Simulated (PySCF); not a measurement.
PySCF was given this input:
```python
from pyscf import gto, scf, dft

mol = gto.M(
    atom='''
C    -1.17372104    0.03468081    0.00856076
C     0.18010557   -0.00532171   -0.00131364
N     1.34218620   -0.03965857   -0.00978950
H    -1.68922512    0.97746023    0.03957502
H    -1.74438546   -0.87600479   -0.01453131
''',
    basis='cc-pvdz',
    spin=1,
    verbose=5,
)

mf = dft.UKS(mol)
mf.xc = 'r2scan'
mf.kernel()
mf.analyze()
```

### Question
What does this run give for the dipole moment, <S^2>, HOMO energy, nuclear repulsion energy, number of basis functions?

### Answer

The dipole moment is 3.29 D and the <S^2> comes out as 0.773. The HOMO energy is -6.67 eV and the nuclear repulsion energy comes out as 53.5271 Eh. The number of basis functions comes out as 52.

These values belong to the state on which the SCF converged, which isn't shown to be the lowest.
